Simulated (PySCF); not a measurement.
**Vertical excitation energies**

Species: C₅H₁₃O₂P.
Numbering: `[CH3:1][CH2:2][P@:3]([CH3:4])(=[O:5])[CH2:6][O:7][CH3:8]` (hydrogens: H9, H10, H11 on C1; H12, H13 on C2; H14, H15, H16 on C4; H17, H18 on C6; H19, H20, H21 on C8)

Structure used (PBE0-D3(BJ)/def2-SVP), in Å, numbered top down from 1:
```
atom  x, y, z in Å
C1    -2.1183    0.7863    1.1947
C2    -1.3651    0.8723   -0.1252
P3    -0.8101   -0.7694   -0.6915
C4    -0.0801   -0.4970   -2.3280
O5    -1.8568   -1.8395   -0.6196
C6     0.6415   -1.1485    0.3709
O7     1.5685   -0.1086    0.2933
C8     2.7211   -0.3230    1.0526
H9    -2.5689    1.7547    1.4578
H10   -1.4521    0.4970    2.0226
H11   -2.9173    0.0333    1.1298
H12   -2.0191    1.2646   -0.9221
H13   -0.4824    1.5291   -0.0630
H14   -0.8403   -0.0776   -3.0023
H15    0.2431   -1.4686   -2.7286
H16    0.7811    0.1826   -2.2566
H17    1.0592   -2.1178    0.0284
H18    0.2674   -1.3091    1.4029
H19    3.3797    0.5463    0.9175
H20    3.2627   -1.2326    0.7279
H21    2.4891   -0.4287    2.1300
```

Method used: TDDFT wB97X-D/def2-SVPD, vertical, gas phase, core orbitals frozen in the response in PySCF 2.14.0, density-fitted response routines.

List the vertical singlet excitations with oscillator strengths and describe the spectrum.

```tsv
state	E (eV)	E (hartree)	f	main configurations (H = HOMO, L = LUMO)
S1	7.44	0.2735	0.030	H→L+4 (46%), H→L+1 (16%), H→L (15%)
S2	7.51	0.2759	0.029	H-1→L+4 (48%), H-1→L+1 (18%), H-1→L (15%)
S3	7.57	0.2784	0.024	H-2→L (72%), H-2→L+4 (10%)
S4	7.77	0.2856	0.022	H→L (52%), H→L+4 (16%), H-1→L (14%)
S5	7.98	0.2931	0.0090	H-1→L (44%), H-1→L+4 (17%), H→L (9%)
S6	8.33	0.3060	0.0068	H→L+2 (46%), H→L+1 (26%)
S7	8.45	0.3106	0.0051	H-1→L+2 (28%), H-1→L+1 (24%), H→L+2 (12%)
S8	8.51	0.3126	0.0094	H-2→L+4 (58%), H-2→L+1 (9%), H-2→L (8%)
S9	8.55	0.3141	0.0076	H→L+3 (37%), H→L+1 (17%), H→L+5 (12%)
S10	8.65	0.3179	0.017	H-1→L+3 (40%), H-1→L+2 (19%), H-1→L+4 (10%)
```

Triplets, Tamm–Dancoff:

```tsv
state	E (eV)	λ (nm)	main configurations (H = HOMO, L = LUMO)
T1	7.15	173.3	H→L+4 (54%), H→L+1 (13%), H→L+2 (10%)
T2	7.21	172.0	H-1→L+4 (54%), H-1→L+1 (14%)
T3	7.42	167.0	H-2→L (59%), H-2→L+4 (22%)
T4	7.67	161.6	H→L (57%), H-1→L (14%), H→L+4 (9%)
```

The lowest singlet comes at 167 nm (718 kJ/mol) in the vacuum ultraviolet; it is of moderate strength; its leading configuration is HOMO→LUMO+4 (46%). The largest oscillator strength of a single state is 0.030. Löwdin shares by element: HOMO oxygen 59% or more, carbon 18% or more, phosphorus 14%; LUMO carbon 35% or more, oxygen 7% or more (atoms not listed hold the other 58%). Orbital energies (eV): HOMO-3 -11.47, HOMO-2 -10.00, HOMO-1 -9.41, HOMO -9.32, LUMO 2.02, LUMO+1 2.59, LUMO+2 2.75. The oscillator strengths of these states sum to 0.160; summed over the whole spectrum of an exact calculation they would give the number of electrons, 74 (Thomas–Reiche–Kuhn). Weighted by f, the mean energy of these states is 7.86 eV. The vertical ionisation energy (ΔSCF) is 9.45 eV, 0.80 eV above S10. Singlets were solved by full linear response, triplets in the Tamm–Dancoff approximation.

One conformer stands for the species.

Timing: the TDDFT wB97X-D/def2-SVPD run behind this (21 atoms in its input) took 7.4 min of wall time on one thread of Arm Neoverse V1, with a peak memory of 1.3 GiB. The host was shared with other jobs, which can slow a run.
